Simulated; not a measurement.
Problem. These are the eigenvalues of the occupied orbitals of an atom or ion with whole-number occupations (hartree). All-electron calculation, Dirac Kohn-Sham, PBE, spin-unpolarised, spherical densities, point nucleus. Program: a radial shooting solver on a logarithmic mesh with Libxc functionals.

orbital  eigenvalue
1s1/2     -5067.767
2s1/2     -1270.904
2p1/2     -1255.879
2p3/2     -1075.442

Which element is it, and in what charge state? The configuration may be excited. Open shells, if any, are shared by 2j + 1.

Solution. Z = 95, americium, charge +90: Am90+ in [He] 2s2 2p1. The list shows which subshells hold electrons but not how many an open one holds; the 1s level, -5067.8 hartree, gives Z - s = 100.7 by -(Z - s)^2/2, which with screening and relativity narrows Z to a few neighbours, and the depths of the outer levels then fix element, charge and occupations together.

Time and hardware: the calculation behind this took 0.04 s (wall time) on one thread (processor not recorded).
